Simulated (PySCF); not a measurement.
A PySCF script (with the pyscf-properties extension) for the NMR shieldings of `C=C[C@H](C)[Al]([Cl])[Br]`, C₄H₇AlBrCl, on a GFN2-xTB geometry:

```python
import basis_set_exchange as bse
import numpy as np
from pyscf import gto, dft
from pyscf.prop import nmr

atoms = """
C     0.217782    1.757832   -0.725906
C    -0.478088    0.662520   -0.956814
C    -0.218073   -0.654567   -0.279686
C    -1.300562   -0.909770    0.786531
Al    1.648268   -0.545246    0.479911
Cl    2.090175   -0.471019    2.455792
Br    3.322723   -0.619416   -1.046635
H     0.012737    2.708576   -1.185698
H     1.054242    1.737623   -0.019523
H    -1.314017    0.690070   -1.646214
H    -0.329011   -1.436825   -1.046425
H    -1.165940   -1.892192    1.237032
H    -2.297726   -0.865943    0.348167
H    -1.243188   -0.162115    1.577301
"""
names = dict.fromkeys(["C", "Al", "Cl", "Br", "H"], "pcSseg-1")
basis = {el: gto.basis.parse(bse.get_basis(n, elements=[el], fmt="nwchem")) for el, n in names.items()}
mol = gto.M(atom=atoms, basis=basis, charge=0, verbose=0)
mf = dft.RKS(mol, xc="PBE0")
mf.grids.level = 2
mf.grids.alignment = dft.numint.BLKSIZE   # the property module wants whole blocks of grid points
mf.conv_tol = 1e-9
mf.kernel()

calc = nmr.RKS(mf)   # GIAO
C = mf.mo_coeff
Co = C[:, mf.mo_occ > 0]
resp = mf.gen_response(singlet=True, hermi=2)
def vind(x):   # induced exchange potential for any number of trial vectors
    d = np.einsum("pi,xij,qj->xpq", C, 2 * x.reshape(-1, C.shape[1], Co.shape[1]), Co, optimize=True)
    return np.einsum("xpq,pi,qj->xij", resp(d - d.transpose(0, 2, 1)), C, Co, optimize=True).ravel()
mo1, _ = nmr.rhf.solve_mo1(calc, with_cphf=vind)
sigma = calc.kernel(mo1)
for i, s in enumerate(sigma):   # ppm
    print("%2d %-2s %9.2f" % (i, mol.atom_pure_symbol(i), np.trace(s) / 3))
```

**Question.** What does it print?

**Answer.** 
```
 0 C      61.78
 1 C      30.90
 2 C     144.42
 3 C     165.41
 4 Al    363.24
 5 Cl    888.37
 6 Br   2573.42
 7 H      26.36
 8 H      26.92
 9 H      25.11
10 H      29.48
11 H      30.36
12 H      30.31
13 H      30.58
```

These numbers come from an equivalent density-fitted implementation of the same equations, which agrees with the script to about 0.01 ppm for H and up to a few tenths of a ppm for heavy atoms, so last digits may differ.

Relativistic effects, spin–orbit coupling among them, are left out; they matter for Br and for the light atoms bonded to it.

Size and cost of the density-fitted run: 192 basis functions, 74 s wall time on 1 thread of an Arm Neoverse N1, shared host; peak memory 1 GiB.
